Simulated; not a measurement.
Reactions of H4O3SeSi (`O[Si](O)(O)[SeH]`).

Program: an electronic-structure code. Geometries: PBE0-D4/def2-TZVP. ΔE: electronic, gas phase. CCSD(T)/CBS is the MP2 limit (def2-TZVPP, def2-QZVPP) plus CCSD(T) − MP2 in def2-TZVPP, frozen cores. This one scheme is used for every species. Functionals use def2-TZVPP. For Se outer-core shells are correlated without core-valence functions, which leaves a few kJ/mol of doubt a bond. Scalar relativity is left out up to krypton. Each species was taken in one conformer, which may not be the lowest.

```
                                                          reaction  PBE-D4 (kJ/mol)  CCSD(T)/CBS(def2) (kJ/mol)
            `O[Si](O)(O)[SeH]` + `CNC` → `CN(C)[Si](O)(O)O` + H₂Se                5                          -3
`O[Si](O)(O)[SeH]` + `NC[SiH3]` → `NC([SiH3])[SeH]` + `O[SiH](O)O`              105                         106
          `O[Si](O)(O)[SeH]` + `CBC` → `CB(C)[SeH]` + `O[SiH](O)O`              -24                         -26
    `O[Si](O)(O)[SeH]` + `O[SiH2]F` → `O[Si](O)(O)O[SiH2]F` + H₂Se              -54                         -71
          `O[Si](O)(O)[SeH]` + `OPO` → `OP(O)[SeH]` + `O[SiH](O)O`               27                          37
          `O[Si](O)(O)[SeH]` + `C#CO` → `OC#C[SeH]` + `O[SiH](O)O`              100                         108
                  `O[Si](O)(O)[SeH]` + H₂O → `O[Si](O)(O)O` + H₂Se              -42                         -53
            `O[Si](O)(O)[SeH]` + `C=CS` → `C=CS[Si](O)(O)O` + H₂Se                0                           2
          `O[Si](O)(O)[SeH]` + `CC#N` → `N#CC[SeH]` + `O[SiH](O)O`              131                         130
  `O[Si](O)(O)[SeH]` + `[SiH3]Cl` → `Cl[SiH2][SeH]` + `O[SiH](O)O`                6                           4
```

Largest T1 diagnostic: 0.013, for `OPO`.

Wall-clock times of runs on species here (3 to 16 atoms): PBE-D4/def2-TZVPP single point (23 runs), 0.25 to 14 s each on 2 to 4 threads, plus one NVIDIA H100 GPU for 3 of the runs; PBE0-D4/def2-TZVP vibrational analysis (20 runs), 0.8 s to 4.1 min each on 2 to 4 threads, plus one NVIDIA H100 GPU for one of the runs. They ran on various AMD EPYC, Arm Neoverse and Intel Xeon processors (where recorded). Some hosts and some GPUs were shared, and the program was a development build.
